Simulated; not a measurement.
Lu4+, 67 electrons, occupied as [Xe] 4f13. Calculated with a radial shooting solver on a logarithmic mesh with Libxc functionals: Dirac Kohn-Sham, PBE, spin-unpolarised, spherical densities, point nucleus; open shells fill j = l - 1/2 first.

Unscreened Slater integrals over Kohn-Sham orbitals (hartree). Large and small components are both included. Empty in this configuration: 5d3/2.

integral,value
"F0(4f7/2,4f7/2)",1.3484
"F2(4f7/2,4f7/2)",0.64026
"F4(4f7/2,4f7/2)",0.40153
"F6(4f7/2,4f7/2)",0.28882
"F0(4f7/2,4f5/2)",1.3588
"F2(4f7/2,4f5/2)",0.64553
"F4(4f7/2,4f5/2)",0.40492
"G2(4f7/2,4f5/2)",0.64345
"G4(4f7/2,4f5/2)",0.40367
"G6(4f7/2,4f5/2)",0.29040
"F0(4f7/2,5p3/2)",0.80746
"F2(4f7/2,5p3/2)",0.26438
"G2(4f7/2,5p3/2)",0.12623
"G4(4f7/2,5p3/2)",0.099622
"F0(4f7/2,5p1/2)",0.85615
"G4(4f7/2,5p1/2)",0.11852
"F0(4f7/2,5d3/2)",0.63366
"F2(4f7/2,5d3/2)",0.16073
"G3(4f7/2,5d3/2)",0.060162
"G5(4f7/2,5d3/2)",0.046128
"F0(4f5/2,4f5/2)",1.3694
"F2(4f5/2,4f5/2)",0.65102
"F4(4f5/2,4f5/2)",0.40846
"F0(4f5/2,5p3/2)",0.80965
"F2(4f5/2,5p3/2)",0.26169
"G2(4f5/2,5p3/2)",0.12245
"G4(4f5/2,5p3/2)",0.097091
"F0(4f5/2,5p1/2)",0.85873
"G2(4f5/2,5p1/2)",0.14867
"F0(4f5/2,5d3/2)",0.63478
"F2(4f5/2,5d3/2)",0.15842
"G1(4f5/2,5d3/2)",0.069778
"G3(4f5/2,5d3/2)",0.058291
"F0(5p3/2,5p3/2)",0.66592
"F2(5p3/2,5p3/2)",0.36060
"F0(5p3/2,5p1/2)",0.68850
"G2(5p3/2,5p1/2)",0.36678
"F0(5p3/2,5d3/2)",0.56319
"F2(5p3/2,5d3/2)",0.28345
"G1(5p3/2,5d3/2)",0.34355
"G3(5p3/2,5d3/2)",0.21287
"F0(5p1/2,5p1/2)",0.71450
"F0(5p1/2,5d3/2)",0.57522
"G1(5p1/2,5d3/2)",0.32081
"F0(5d3/2,5d3/2)",0.50009
"F2(5d3/2,5d3/2)",0.26486

The run behind this took 0.25 s of wall time on one thread (processor not recorded).
